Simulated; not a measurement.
Species: Ce+. Configuration: [Kr] 4d10 4f1 5s1.5 5p6 5d2.5 (fractional occupations, a model configuration).

Method: scalar-relativistic Kohn-Sham, r2SCAN, spin-unpolarised, spherical densities, finite nucleus; meta-GGA in the generalised Kohn-Sham scheme; Fermi nuclear charge, rms radius 4.8771 fm; computed with a radial shooting solver on a logarithmic mesh with Libxc functionals.

Energy parts (eV):
total: -241096.83
kinetic: 255529.58
electron-nucleus: -583648.95
Hartree: 92725.63
exchange-correlation: -5703.09

Orbitals (lengths in bohr, moments of r in powers of bohr; r(max) is where P^2 peaks; r(90%) holds 90 % of the orbital's charge):
orbital  occ.  eigenvalue (eV)  r(90%)   r(max)   <1/r>      <r^2>
1s          2        -40339.41  0.0443  0.01574   63.33  0.0008212
2s          2        -6483.118   0.163  0.08902   14.62    0.01306
2p          6        -5803.700   0.150  0.07169   13.83    0.01042
3s          2        -1407.916   0.408   0.2543   5.316    0.08839
3p          6        -1190.589   0.414   0.2490   5.027    0.08852
3d         10        -882.1290   0.396   0.2055   4.760    0.07579
4s          2        -292.4951   0.914   0.5932   2.206     0.4581
4p          6        -221.1253   0.979   0.6190   2.036     0.5169
4d         10        -118.0249    1.12   0.6520   1.778     0.6412
4f          1         -10.2584    1.89   0.7055   1.217      1.578
5s        1.5         -46.6618    2.19    1.374  0.8655      2.614
5p          6         -28.8997    2.57    1.545  0.7410      3.504
5d        2.5          -7.5424    4.28    2.114  0.4771      8.857
6s          0          -7.3963    5.95    3.634  0.3075      18.95
6p          0          -4.5377    7.61    4.591  0.2361      30.92

The highest occupied level is 5d at -7.542 eV. Summed over all electrons, <r^2> = 60.65 bohr^2, which gives a Langevin (diamagnetic) susceptibility term of -48 x 10^-6 cm^3/mol. The electron density at the nucleus is 3.974e+05 e/bohr^3 (large components only).

Time and hardware: the calculation behind this took 0.13 s of wall time on one thread (processor not recorded).
